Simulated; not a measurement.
Results of a calculation; reference values are marked as such.
Species: Li III. Configuration: 1s1. Code: a radial shooting solver on a logarithmic mesh with Libxc functionals. Model: scalar-relativistic Kohn-Sham, MS2 meta-GGA, spin-polarised, spherical densities, finite nucleus; open shells are filled with parallel spins first; meta-GGA in the generalised Kohn-Sham scheme; Fermi nuclear charge, rms radius 2.444 fm.

Radial electron density D(r) = 4 pi r^2 rho(r):

```
   r/bohr * D(r) (the largest magnitude, 1.62, reaches the edge; | marks zero)
  0.01804 |*
    0.021 |*
  0.02445 | *
  0.02846 |  *
  0.03314 |  *
  0.03858 |   *
  0.04491 |     *
  0.05228 |      *
  0.06086 |         *
  0.07085 |           *
  0.08249 |              *
  0.09603 |                  *
   0.1118 |                       *
   0.1291 |                           *
   0.1503 |                                 *
    0.175 |                                      *
   0.2037 |                                            *
   0.2371 |                                                 *
   0.2761 |                                                    *
   0.3214 |                                                      *
   0.3741 |                                                     *
   0.4356 |                                                  *
   0.5071 |                                            *
   0.5903 |                                    *
   0.6872 |                           *
   0.7936 |                   *
   0.9239 |           *
    1.076 |      *
    1.252 |  *
    1.458 |*
    1.697 *
    1.976 *
```

D(r) has 1 maximum, at r = 0.332 bohr.

The run behind this took 0.04 s (wall time) on one thread (processor not recorded).
